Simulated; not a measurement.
Species: Am. Configuration: [Rn] 5f7 7s2 (the NIST ground configuration). Calculated with a radial shooting solver on a logarithmic mesh with Libxc functionals: Dirac Kohn-Sham, PBEsol, spin-unpolarised, spherical densities, point nucleus; open shells are shared between the two j in proportion to 2j + 1. Some entries of the table are withheld. Estimate them.

orbital,occ.,eigenvalue (eV),<r^2> (bohr^2)
1s1/2,2,-125297.0,0.0002383
2s1/2,2,-23686.90,0.003493
2p1/2,2,-22856.76,0.002392
2p3/2,4,-18360.03,0.003554
3s1/2,2,-6039.190,0.02263
3p1/2,2,-5663.259,0.02028
3p3/2,4,-4618.313,0.02636
3d3/2,4,-4033.365,0.01970
3d5/2,6,-3825.415,0.02130
4s1/2,2,-1566.063,0.1043
4p1/2,2,-1395.425,0.1036
4p3/2,4,-1118.474,0.1305
4d3/2,4,(1),0.1287
4d5/2,6,(2),0.1371
4f5/2,6,-446.0770,0.1282
4f7/2,8,-432.5962,0.1322
5s1/2,2,-351.4464,0.4388
5p1/2,2,-283.6346,0.4735
5p3/2,4,-215.3810,0.5970
5d3/2,4,(3),(4)
5d5/2,6,(5),(6)
6s1/2,2,-50.6374,(7)
6p1/2,2,-31.0378,(8)
6p3/2,4,-20.4130,(9)
7s1/2,2,-3.9269,18.64
5f5/2,3,-3.1239,2.304
5f7/2,4,-1.9712,2.601

Answer. 
(1) 4d3/2 eigenvalue (eV): -849.9648
(2) 4d5/2 eigenvalue (eV): -799.6273
(3) 5d3/2 eigenvalue (eV): -116.6749
(4) 5d3/2 <r^2> (bohr^2): 0.7439
(5) 5d5/2 eigenvalue (eV): -106.5290
(6) 5d5/2 <r^2> (bohr^2): 0.7966
(7) 6s1/2 <r^2> (bohr^2): 2.155
(8) 6p1/2 <r^2> (bohr^2): 2.734
(9) 6p3/2 <r^2> (bohr^2): 3.770

Run time: the calculation behind this needed 0.27 s on one thread (processor not recorded).
